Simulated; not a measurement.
Values are calculated unless marked as measured or tabulated.
All-electron atom: Po II in [Hg] 6p3. Level of theory: scalar-relativistic Kohn-Sham, MS2 meta-GGA, spin-unpolarised, spherical densities, finite nucleus; meta-GGA in the generalised Kohn-Sham scheme; Fermi nuclear charge, rms radius 5.5628 fm (a radial shooting solver on a logarithmic mesh with Libxc functionals).

Local quantities along the radius. ELF = 1/(1 + alpha^2) is the electron localisation function; alpha = (tau - tau_W)/tau_unif compares the Pauli kinetic energy density with that of the uniform gas. tau is taken from the large components.

```
   r/bohr * ELF (the largest magnitude, 0.999, reaches the edge; | marks zero)
 0.001735 |                                                      *
  0.00202 |                                                      *
 0.002352 |                                                      *
 0.002738 |                                                      *
 0.003187 |                                                      *
 0.003711 |                                                      *
  0.00432 |                                                      *
 0.005029 |                                                      *
 0.005854 |                                                      *
 0.006761 |                                                     *
 0.007871 |                                                     *
 0.009163 |                                                   *
  0.01067 |                                                *
  0.01242 |                                           *
  0.01446 |                                   *
  0.01683 |                          *
  0.01959 |                   *
  0.02281 |                 *
  0.02655 |                    *
  0.03091 |                           *
  0.03599 |                                  *
   0.0419 |                                       *
  0.04877 |                                        *
  0.05678 |                                    *
   0.0661 |                            *
  0.07695 |                    *
  0.08958 |                   *
   0.1043 |                         *
   0.1214 |                                  *
   0.1413 |                                      *
   0.1645 |                                    *
   0.1916 |                         *
    0.223 |               *
   0.2596 |                   *
   0.3022 |                               *
   0.3518 |                                      *
   0.4096 |                                      *
   0.4768 |                              *
   0.5551 |                    *
   0.6462 |                 *
   0.7523 |                         *
   0.8689 |                                  *
    1.011 |                                    *
    1.178 |                               *
    1.371 |                        *
    1.596 |                   *
    1.858 |                    *
    2.163 |                         *
    2.518 |                              *
    2.931 |                              *
    3.412 |                         *
    3.973 |                *
    4.625 |       *
    5.384 | *
    6.268 *
    7.297 *
    8.495 *
```

On this mesh the ELF has minima near r = 0.023, 0.090, 0.22, 0.65, 1.6 bohr, which separate the shells, and maxima near 0.049 (0.74), 0.14 (0.71), 0.35 (0.71), 1.0 (0.67), 2.9 (0.56).

Timing: the calculation behind this took 0.15 s (wall time) on one thread (processor not recorded).
